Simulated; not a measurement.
Reactions of Cl2H4N2Si (`N[Si](N)(Cl)Cl`).

Isolated molecules relaxed with PBE0-D4/def2-TZVP; ΔE leaves out vibrations. CCSD(T)/CBS is the MP2 limit (def2-TZVPP, def2-QZVPP) plus CCSD(T) − MP2 in def2-TZVPP, frozen cores. This one scheme is used for every species. Functionals use def2-TZVPP. B3LYP here is the variant with VWN-RPA as its local correlation; programs differ in this. Elements past krypton have def2 core potentials. For Br, W outer-core shells are correlated without core-valence functions, which leaves a few kJ/mol of doubt a bond. Scalar relativity is left out up to krypton. One conformer a species, not always the lowest.

```tsv
reaction	B3LYP-D4 (kJ/mol)	CCSD(T)/CBS(def2) (kJ/mol)
`N[Si](N)(Cl)Cl` + ethylmethylamine → `C[Si](N)(Cl)Cl` + `CCNN`	151	156
`N[Si](N)(Cl)Cl` → `Cl[Si]Cl` + `NN`	450	472
`N[Si](N)(Cl)Cl` + `CB(C)O[SiH3]` → `C[Si](N)(Cl)Cl` + `CB(N)O[SiH3]`	-51	-48
`N[Si](N)(Cl)Cl` + `N[SiH2]S` → `N[SiH2][Si](N)(Cl)Cl` + `NS`	238	251
`N[Si](N)(Cl)Cl` + `CC(O)(F)C=O` → `N[Si](O)(Cl)Cl` + `CC(N)(F)C=O`	-29	-32
`N[Si](N)(Cl)Cl` + `[O]=[W]([OH])([F])=[S]` → `N[Si](N)(F)Cl` + `[O]=[W]([OH])(=[S])[Cl]`	-53	-61
`N[Si](N)(Cl)Cl` + H₂ → `N[SiH](Cl)Cl` + NH₃	57	56
`N[Si](N)(Cl)Cl` + H–F → `N[Si](N)(F)Cl` + HCl	-53	-49
`N[Si](N)(Cl)Cl` + `CB[SiH2]N` → `N[SiH2][Si](N)(Cl)Cl` + `CBN`	-95	-86
`N[Si](N)(Cl)Cl` + HBr → `N[Si](N)(Cl)Br` + HCl	7	4
```

Largest T1 diagnostic: 0.023, for `[O]=[W]([OH])([F])=[S]`.

Wall-clock times of runs on species here (2 to 14 atoms): PBE0-D4/def2-TZVPP single point (26 runs), 0.05 to 14 s each on 2 to 4 threads, plus one NVIDIA H100 GPU for one of the runs; PBE0-D4/def2-TZVP vibrational analysis (22 runs), 0.15 s to 5.7 min each on 2 to 4 threads. They ran on various AMD EPYC, Arm Neoverse and Intel Xeon processors (where recorded). Some hosts and some GPUs were shared, and the program was a development build.
